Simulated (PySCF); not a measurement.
**`C=C[Se]C`, C$_{3}$H$_{6}$Se: shieldings with and without spin–orbit coupling**

Atom-mapped SMILES (the numbers label the heavy atoms): `[CH2:1]=[CH:2][Se:3][CH3:4]`. Each H is labelled by its parent atom. Ha(C1) is cis to Se3; Hb(C1) is trans to Se3.

Calculated values (PySCF 2.14 with density-fitted X2C routines): GIAO shieldings, PBE0/pcJ-1 (dyall-v2z on Se), no solvent, Gaussian nuclear model, PBE0-D3(BJ)/def2-SVP geometry.

Equivalent atoms are averaged.

Isotropic shieldings, without relativity:
```csv
atoms,σ (ppm)
Se3,1587
C1,63.4
C2,33.0
C4,170.3
Ha(C1),25.91
Hb(C1),25.72
H(C2),25.09
H(C4),29.47
```

Task: Give the shieldings of the two-component calculation and the changes.

Result: 
```
 atoms  place against the nearest atom past Zn  scalar change  spin change  σ, full (ppm)
   Se3                                  itself            -23         +269           1833
    C1                            2 bonds away           +0.7         +0.8           64.9
    C2                                  bonded           -1.9        +12.0           43.1
    C4                                  bonded           -1.5        +10.4          179.2
Ha(C1)                            3 bonds away          +0.01        -0.18          25.74
Hb(C1)                            3 bonds away           0.00        -0.28          25.44
 H(C2)                            2 bonds away          -0.06        -0.33          24.69
 H(C4)                            2 bonds away          -0.03        -0.14          29.30
```

Scalar change: spin-free X2C less non-relativistic. Spin change: spin–orbit X2C less spin-free X2C; at a heavy nucleus it also holds the spin-dependent field terms, which shield all compounds of the element alike (a few ppm at F already). Among H and C the largest spin change is at C2 (bonded): shielded by 12.0 ppm, so its chemical shift falls against a spin-free estimate.

Task: How much does spin–orbit coupling lower the total energy, and what happens to the HOMO–LUMO gap?

Result: With screened-nuclear spin–orbit coupling the energy falls by 1.8 eV, nearly all of it in the cores of the heavy atoms; the gap stays at 6.04 eV.

Cost: 3 timed runs behind this (PBE0/pcJ-1 Se:dyall-v2z NMR shielding; inputs of 10 atoms) took 20 to 62 s of wall time each, on one thread of AMD EPYC 7B13. The hosts were shared with other jobs, which can slow a run.
